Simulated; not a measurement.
Calculated with an electronic-structure code (gas phase, PBE0-D4/def2-TZVP geometries, no zero-point term in ΔE). CCSD(T)/CBS adds triple-zeta CCSD(T) − MP2 to the extrapolated MP2 energy (def2 sets, frozen cores). Functionals use def2-TZVPP. For Ge outer-core shells are correlated without core-valence functions, which leaves a few kJ/mol of doubt a bond. Scalar relativity is left out up to krypton.

Consider the formal exchange of groups at the Si–N bond: `[AlH2][N]([SiH3])[SiH3]` + `[CH3][GeH2][Cl]` → `[CH3][GeH]([SiH3])[Cl]` + `[AlH2][NH][SiH3]`.

(1) Is it downhill or uphill in electronic energy at CCSD(T)/CBS, and by how much? (Best estimate.)

(2) What do these levels give: BHLYP-D4, B2PLYP, CCSD(T)/def2-SVP, MP2/def2-TZVPP, CCSD(T)/def2-TZVPP, SCS-MP2/def2-QZVPP? (Best estimate.)

Largest T1 diagnostic among the species: 0.012.

Results:

(1) Computed: Uphill: ΔE = +0.38 eV.

(2) The calculation gave: BHLYP-D4 0.41, B2PLYP 0.35, CCSD(T)/def2-SVP 0.39, MP2/def2-TZVPP 0.43, CCSD(T)/def2-TZVPP 0.38, SCS-MP2/def2-QZVPP 0.45 eV.

From PBE to PBE0 (25 % exact exchange), in def2-TZVPP and without D4, ΔE moves by +0.07 eV. The D4 term adds +0.05 eV with B3LYP and +0.03 eV with PBE0; it sums over pairs of atoms, weighted by their polarisabilities, and B3LYP, whose exchange is more repulsive, gets the larger term.

B3LYP here is the variant with VWN-RPA as its local correlation; programs differ in this.

Wall-clock times of runs on species here (8 to 12 atoms): CCSD(T)/def2-SVP single point (4 runs), 1.6 to 8 s each; BHLYP-D4/def2-TZVPP single point (4 runs), 2.3 to 4.8 s each; PBE0-D4/def2-TZVP relaxation (4 runs), 16 to 33 s each; PBE0-D4/def2-TZVP vibrational analysis (4 runs), 86 s to 3.1 min each. They ran on 2 to 4 threads of Arm Neoverse V1 or Intel Xeon 6975P-C (where recorded). Some hosts were shared with other jobs. The program was a development build.
